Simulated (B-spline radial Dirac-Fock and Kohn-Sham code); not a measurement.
Fr²²⁺: M5-N67N67 lines in intermediate coupling

System: Fr²²⁺ in the configuration [Kr] 4d10 4f14 5s2 5p3.

Input file task.json (cfg lists n, l and occupation; rrms is the nuclear radius in fm):

```json
{"items": [{
  "Z": 87,
  "q": 22,
  "cfg": [[1, 0, 2], [2, 0, 2], [2, 1, 6], [3, 0, 2], [3, 1, 6], [3, 2, 10], [4, 0, 2], [4, 1, 6], [4, 2, 10], [4, 3, 14], [5, 0, 2], [5, 1, 3]],
  "A": 223,
  "rrms": 5.6951,
  "do": ["binding", "quiet", "double"]
}]}
```

Command: `python xray_run.py task.json out`

Model: Dirac-Fock ΔSCF + Breit + QED. Program: a radial finite-basis atomic code. The two-hole levels come from diagonalising the Coulomb interaction among the jj configurations; intensities are independent-particle Coulomb rates. Kinetic energies are from the vacuum level. Electron correlation is not included. Open outer shells are spectators and are not coupled to the holes.

| kinetic energy (eV) | J | leading jj holes (weight) | leading LS term (weight) |
| --- | --- | --- | --- |
| 1912.5 | 0 | N6N6 (0.88) | ¹S0 (0.77) |
| 1923.9 | 2 | N6N6 (0.86) | ¹D2 (0.49) |
| 1927.9 | 1 | N6N7 (1.00) | ³P1 (1.00) |
| 1928.8 | 4 | N6N6 (0.98) | ³H4 (0.62) |
| 1929.2 | 6 | N6N7 (0.96) | ¹I6 (0.97) |
| 1931.0 | 2 | N6N7 (0.78) | ³P2 (0.56) |
| 1931.0 | 0 | N7N7 (0.88) | ³P0 (0.77) |
| 1935.4 | 3 | N6N7 (1.00) | ³F3 (1.00) |
| 1935.8 | 4 | N6N7 (0.98) | ³F4 (0.35) |
| 1937.4 | 5 | N6N7 (1.00) | ³H5 (1.00) |
| 1938.6 | 2 | N7N7 (0.90) | ¹D2 (0.49) |
| 1943.2 | 4 | N7N7 (1.00) | ³F4 (0.60) |
| 1944.7 | 6 | N7N7 (0.96) | ³H6 (0.97) |

The intensity is shared as follows: 1929.2 eV 44.0 %, 1944.7 eV 20.6 %, 1943.2 eV 9.3 %, 1937.4 eV 9.2 %, 1935.8 eV 6.6 %, 1938.6 eV 3.7 %, 1935.4 eV 2.7 %, 1931.0 eV 1.2 %, 1923.9 eV 1.1 %, 1928.8 eV 0.6 %, 1931.0 eV 0.4 %, 1927.9 eV 0.3 %, 1912.5 eV 0.3 %.

The strongest line, by its leading LS label ¹I6, lies at 1929.2 eV. The mean weight of the leading component is 0.94 in jj and 0.74 in LS coupling, so jj labels describe these levels better.

Values without a named source are computed, but for edge energies of neutral atoms, which are taken from tables.
